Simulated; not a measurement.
Values are calculated unless marked as measured or tabulated.
Question: Level of theory: scalar-relativistic Kohn-Sham, PBE, spin-unpolarised, spherical densities, point nucleus (a radial shooting solver on a logarithmic mesh with Libxc functionals). Each species is in its NIST ground configuration. Rank Te4+, Po4+, S4+, O4+, Se4+ by Delta-SCF ionisation energy (eV), largest first.

Answer: O4+ 114.28, S4+ 73.242, Se4+ 68.572, Po4+ 59.665, Te4+ 59.097.

Timing: 10 timed runs behind this took 0.04 to 0.21 s of wall time each (median 0.11 s), on one thread (processor not recorded).
